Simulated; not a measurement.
Reactions of `N#C[Si](F)(F)F`.

Isolated molecules relaxed with PBE0-D4/def2-TZVP; ΔE leaves out vibrations. CBS: MP2 limit from def2 TZ/QZ plus the TZ coupled-cluster correction, frozen cores. This one scheme is used for every species, atoms too. No spin–orbit coupling; open shells (•) take unrestricted orbitals. Spin–orbit coupling would lower the free atoms: a little for C, F, Si. Bonds to Mg are less sure, by a few kJ/mol each and by 10 to 20 or more in all where they break to atoms, as the def2 sets lack core-valence functions. One conformer a species, not always the lowest.

Order these by ΔE at CCSD(T)/CBS, lowest first. (Estimate.)
A. `N#C[Si](F)(F)F` + `[F][AlH][CH2][SiH3]` → `N#C[SiH](F)F` + `[F][AlH][CH](F)[SiH3]`
B. `N#C[Si](F)(F)F` + HCl → `N#C[Si](F)(F)Cl` + H–F
C. `N#C[Si](F)(F)F` + `NB(F)F` → `FB(F)[Si](F)(F)F` + `N#CN`
D. `N#C[Si](F)(F)F` + H₂ → `F[SiH](F)F` + `C#N`
E. `N#C[Si](F)(F)F` + NH₃ → `N[Si](F)(F)F` + `C#N`
F. `N#C[Si](F)(F)F` → C• + 3 F• + N• + Si•
G. `N#C[Si](F)(F)F` + `[SH][Mg][Cl]` → `N#C[Si](F)(F)Cl` + `[F][Mg][SH]`

E (-52.1 kJ/mol), D (-0.1 kJ/mol), B (+51.8 kJ/mol), G (+75.5 kJ/mol), C (+218.0 kJ/mol), A (+291.8 kJ/mol), F (+2988.0 kJ/mol).

Largest T1 diagnostic: 0.014, for `C#N`.

Wall times of runs on species here (2 to 10 atoms): PBE0-D4/def2-TZVP relaxation (17 runs), 0.15 to 63 s each; PBE0-D4/def2-TZVP vibrational analysis (16 runs), 0.15 s to 2.8 min each. They ran on 2 to 4 threads of various AMD EPYC, Arm Neoverse and Intel Xeon processors (where recorded). Some hosts were shared, and the program was a development build.
